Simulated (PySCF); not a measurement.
Compound: C₃H₅Cl₃OSi.
Z-matrix (Å and degrees, GFN2-xTB geometry), rows numbered from 1:
```
O 
C   1  1.1992
C   2  1.4859  1  125.17
Si  3  1.9070  2  107.56  1   -86.67
C   4  1.9431  3  105.56  2  -172.72
Cl  5  1.7711  4  109.76  3  -178.60
Cl  5  1.7733  4  110.73  3   -58.58
Cl  5  1.7743  4  110.21  3    61.85
H   2  1.1071  1  120.92  3  -177.70
H   3  1.0905  2  109.73  1    30.94
H   3  1.0883  2  110.89  1   152.31
H   4  1.4577  3  112.60  2    71.78
H   4  1.4619  3  112.65  2   -58.91
```

Computed at PBE0/pcSseg-1 (PySCF, non-relativistic), with Q(17O) = −0.0256 b, Q(35Cl) = −0.0817 b: O1, 17O (I = 5/2): χzz = 12.21 MHz, η = 0.548; Cl6, 35Cl (I = 3/2): χzz = -81.03 MHz, η = 0.019.

**Question.** Where would the pure quadrupole (NQR) lines of 17O at O1 fall for the rigid, isolated species?

**Answer.** From the eigenvalues of H = χ/[4I(2I − 1)] × [3Iz² − I(I + 1) + η(Ix² − Iy²)], steps between neighbouring levels, labelled as for η = 0: ±1/2↔±3/2 2.351 MHz, ±3/2↔±5/2 3.480 MHz (aldehyde oxygen).

**Question.** Where would the pure quadrupole (NQR) lines of 35Cl at Cl6 fall for the rigid, isolated species?

**Answer.** From ν = (|χ|/2)√(1 + η²/3): ν = 40.52 MHz (chlorine of a CCl3 group). For 37Cl the ratio of quadrupole moments, 0.7881, gives 31.93 MHz.

**Question.** Apply the simplest Townes–Dailey estimate (no s hybridisation, no π bonding), ionic character = 1 − χzz/χ0, where χ0 is the coupling for one missing p electron along the bond: −109.74 MHz for 35Cl.

**Answer.** Cl6 on C5: 1 − (-81.03)/(-109.74) = 0.26. In this model a purely covalent bond gives χ0 and a free halide ion gives zero; s hybridisation or π bonding, where present, is counted here as ionic character.

In a crystal, neighbours and librations shift these lines. GFN2-xTB bond lengths can be off by several hundredths of an ångström, more for odd bonds, and the gradients follow them. The basis is small and wasn't made for field gradients, so the couplings can be 20 % off.

One conformer stands for the species.

The PBE0/pcSseg-1 NMR shielding run behind this (13 atoms in its input) took 56 s of wall time on one thread of Arm Neoverse N1, with a peak memory of 0.83 GiB. The host was shared with other jobs.
